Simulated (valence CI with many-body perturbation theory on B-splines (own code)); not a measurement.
## Energy levels of Bk66+

Level of theory: relativistic CI+MBPT: three valence electrons over a frozen Dirac-Fock core [Ar] 3d10, a basis of 11 s, 11 p, 10 d, 8 f, 5 g, 2 h functions for each j, with the one-electron correlation potential Σ1 (screened to all orders), the two-electron term Σ2, the three-electron term Σ3, Breit, model QED; selected single and double excitations, second order for the rest, scaled by the run's own slope (own B-spline code, finite nucleus).

No measured spectrum was set against this ion. As an estimate, large intervals hold to a few tenths of a per cent, small ones and those within an open d or f shell to about a per cent.

Levels 46 to 90 of 170, with energies above the lowest level, (4s^2 4p1/2) J=1/2. "Leading %" is the weight of the configuration and term that name the level; weights of strongly mixed levels are sums over their largest components and can fall short. In the jj column 3d3/2^4 stands for four electrons in 3d with j = 3/2. Lifetimes count E1, E2, E3, M1 and M2 decay at the calculated energies, and are blank where another channel may lead or the interval is too uncertain; long ones can be off by a factor of two.

| No. | Configuration | Term | J | E (× 10³ cm⁻¹) | Leading % | g | Leading jj | Lifetime |
| --- | --- | --- | --- | --- | --- | --- | --- | --- |
| 46 | 4s.4p.4d | 2F° | 7/2 | 10711 | 56 | 1.240 | 4s 4p3/2 4d5/2 (97 %) | 521 fs |
| 47 | 4s.4p.4d | 2D° | 3/2 | 10725 | 44 | 1.132 | 4s 4p3/2 4d5/2 (96 %) | 502 fs |
| 48 | 4p2.4f | 2F° | 5/2 | 10743 | 41 | 0.846 | 4p1/2^2 4f5/2 (99 %) | 916 fs |
| 49 | 4s.4p.4d | 2F° | 7/2 | 10805 | 65 | 1.219 | 4s 4p3/2 4d5/2 (99 %) | 140 fs |
| 50 | 4s.4p.4d | 2P° | 1/2 | 10857 | 84 | 0.731 | 4s 4p3/2 4d5/2 (97 %) | 581 fs |
| 51 | 4s.4p.4d | 2P° | 3/2 | 10903 | 73 | 1.305 | 4s 4p3/2 4d5/2 (99 %) | 131 fs |
| 52 | 4s.4p.4d | 2D° | 5/2 | 10941 | 61 | 1.112 | 4s 4p3/2 4d5/2 (97 %) | 124 fs |
| 53 | 4p2.4f | 2F° | 7/2 | 10978 | 37 | 1.135 | 4p1/2^2 4f7/2 (99 %) | 1.58 ps |
| 54 | 4p2.4d | 2F | 5/2 | 11249 | 49 | 0.951 | 4p1/2 4p3/2 4d3/2 (97 %) | 256 fs |
| 55 | 4p2.4d | 4F | 3/2 | 11276 | 41 | 0.899 | 4p1/2 4p3/2 4d3/2 (99 %) | 185 fs |
| 56 | 4p2.4d | 4D | 1/2 | 11281 | 81 | 0.170 | 4p1/2 4p3/2 4d3/2 (99 %) | 185 fs |
| 57 | 4p2.4d | 2G | 7/2 | 11331 | 54 | 1.016 | 4p1/2 4p3/2 4d3/2 (97 %) | 191 fs |
| 58 | 4p2.4d | 2D | 3/2 | 11478 | 41 | 1.157 | 4p1/2 4p3/2 4d3/2 (96 %) | 74.4 fs |
| 59 | 4p2.4d | 2D | 5/2 | 11492 | 36 | 1.145 | 4p1/2 4p3/2 4d3/2 (94 %) | 78.8 fs |
| 60 | 4p2.4d | 2P | 1/2 | 11499 | 37 | 1.700 | 4p1/2 4p3/2 4d3/2 (95 %) | 84.2 fs |
| 61 | 4s.4d2 | 4F | 3/2 | 11943 | 74 | 0.519 | 4s 4d3/2^2 (96 %) | 67.3 fs |
| 62 | 4p2.4d | 4D | 7/2 | 11951 | 49 | 1.304 | 4p1/2 4p3/2 4d5/2 (99 %) | 200 fs |
| 63 | 4p2.4d | 2G | 9/2 | 11989 | 62 | 1.174 | 4p1/2 4p3/2 4d5/2 (95 %) | 311 fs |
| 64 | 4s.4d2 | 4F | 5/2 | 12015 | 35 | 1.064 | 4s 4d3/2^2 (77 %) | 71.5 fs |
| 65 | 4p2.4d | 2P | 3/2 | 12027 | 50 | 1.328 | 4p1/2 4p3/2 4d5/2 (97 %) | 195 fs |
| 66 | 4p2.4d | 2D | 5/2 | 12048 | 30 | 1.098 | 4p1/2 4p3/2 4d5/2 (79 %) | 130 fs |
| 67 | 4s.4d2 | 4P | 1/2 | 12099 | 53 | 2.174 | 4s 4d3/2^2 (94 %) | 62.7 fs |
| 68 | 4p2.4d | 4P | 5/2 | 12151 | 42 | 1.278 | 4p1/2 4p3/2 4d5/2 (96 %) | 159 fs |
| 69 | 4p2.4d | 2F | 7/2 | 12153 | 62 | 1.126 | 4p1/2 4p3/2 4d5/2 (92 %) | 206 fs |
| 70 | 4p2.4d | 2D | 3/2 | 12198 | 60 | 0.925 | 4p1/2 4p3/2 4d5/2 (95 %) | 186 fs |
| 71 | 4p2.4d | 2P | 1/2 | 12201 | 53 | 1.207 | 4p1/2 4p3/2 4d5/2 (95 %) | 222 fs |
| 72 | 4s.4d2 | 4F | 7/2 | 12561 | 52 | 1.147 | 4s 4d3/2 4d5/2 (64 %) | 186 fs |
| 73 | 4s.4d2 | 4F | 5/2 | 12587 | 35 | 1.137 | 4s 4d3/2 4d5/2 (70 %) | 170 fs |
| 74 | 4s.4d2 | 2G | 9/2 | 12601 | 39 | 1.150 | 4s 4d3/2 4d5/2 (52 %) | 191 fs |
| 75 | 4s.4d2 | 4P | 3/2 | 12632 | 68 | 1.399 | 4s 4d3/2 4d5/2 (86 %) | 139 fs |
| 76 | 4s.4d2 | 2G | 7/2 | 12676 | 38 | 1.007 | 4s 4d3/2 4d5/2 (71 %) | 126 fs |
| 77 | 4s.4p.4f | 4D | 3/2 | 12692 | 41 | 1.092 | 4s 4p3/2 4f5/2 (69 %) | 285 fs |
| 78 | 4s.4p.4f | 4F | 5/2 | 12698 | 27 | 1.159 | 4s 4p3/2 4f5/2 (57 %) | 206 fs |
| 79 | 4s.4p.4f | 4F | 7/2 | 12709 | 31 | 1.113 | 4s 4p3/2 4f5/2 (65 %) | 239 fs |
| 80 | 4s.4p.4f | 4D | 1/2 | 12718 | 99 | 0.001 | 4s 4p3/2 4f5/2 (99 %) | 1.06 ps |
| 81 | 4s.4d2 | 2F | 5/2 | 12736 | 48 | 1.018 | 4s 4d3/2 4d5/2 (71 %) | 120 fs |
| 82 | 4s.4d2 | 2P | 3/2 | 12771 | 32 | 1.061 | 4s 4d3/2 4d5/2 (69 %) | 130 fs |
| 83 | 4s.4p.4f | 4F | 9/2 | 12794 | 37 | 1.216 | 4s 4p3/2 4f7/2 (36 %) | 245 fs |
| 84 | 4s.4d2 | 2P | 1/2 | 12807 | 64 | 1.250 | 4s 4d3/2 4d5/2 (92 %) | 96.0 fs |
| 85 | 4s.4p.4f | 2F | 5/2 | 12860 | 57 | 0.946 | 4s 4p3/2 4f5/2 (71 %) | 148 fs |
| 86 | 4s.4p.4f | 4G | 11/2 | 12863 | 100 | 1.264 | 4s 4p3/2 4f7/2 (100 %) | 1.83 ps |
| 87 | 4s.4p.4f | 2F | 7/2 | 12886 | 42 | 1.176 | 4s 4p3/2 4f7/2 (86 %) | 775 fs |
| 88 | 4s.4p.4f | 2G | 9/2 | 12914 | 49 | 1.205 | 4s 4p3/2 4f7/2 (57 %) | 599 fs |
| 89 | 4s.4p.4f | 2D | 3/2 | 12921 | 65 | 0.772 | 4s 4p3/2 4f5/2 (90 %) | 124 fs |
| 90 | 4s.4p.4f | 2F | 5/2 | 12963 | 43 | 1.064 | 4s 4p3/2 4f7/2 (76 %) | 468 fs |

The calculation behind this needed 83 s of wall time on one thread of Arm Neoverse V2. The host was shared with other jobs.
